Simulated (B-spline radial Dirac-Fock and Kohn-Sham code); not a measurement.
## M4 emission of Bk³⁺

System: Bk³⁺ in the configuration [Rn] 5f8, inside a Watson sphere of charge -3 and radius 2.7 Å (a model of the Madelung potential; inside it an electron's potential energy is raised by 16.0 eV).

The run's input, task.json:

```json
{"items": [{
  "Z": 97,
  "q": 3,
  "cfg": [[1, 0, 2], [2, 0, 2], [2, 1, 6], [3, 0, 2], [3, 1, 6], [3, 2, 10], [4, 0, 2], [4, 1, 6], [4, 2, 10], [4, 3, 14], [5, 0, 2], [5, 1, 6], [5, 2, 10], [5, 3, 8], [6, 0, 2], [6, 1, 6]],
  "A": 247,
  "rrms": 5.8153,
  "watson": [-3, 2.7],
  "do": ["binding", "quiet", "decay"],
  "holes": ["K", "L1", "L2", "L3", "M1", "M2", "M3", "M4", "M5", "N1", "N2", "N3", "N4", "N5", "N6", "N7"]
}]}
```

Command: `python xray_run.py task.json out`

The computed values come from a radial finite-basis atomic code: one-electron (LDA, Dirac) transition rates at Dirac-Fock energies.

| line | multipole | energy (eV) | rate (s⁻¹) | share (%) |
| --- | --- | --- | --- | --- |
| Mζ2 | E1 | 2786.9 | 1.54e+13 | 3.91 |
| M4-N3 | E1 | 3100.7 | 1.25e+12 | 0.318 |
| Mβ | E1 | 3842.6 | 3.50e+14 | 89.0 |
| M4-O2 | E1 | 4027.6 | 3.72e+12 | 0.946 |
| M4-O3 | E1 | 4105.2 | 3.05e+11 | 0.0775 |
| M4-P2 | E1 | 4325.2 | 6.68e+11 | 0.170 |
| M4-O6 | E1 | 4354.1 | 2.19e+13 | 5.57 |

The listed lines hold 100.0 % of the radiative rate. The radiative width is 0.259 eV in the length form and 0.261 eV in the velocity form; the two differ because the transition energies are not eigenvalue differences of the potential that gave the orbitals.
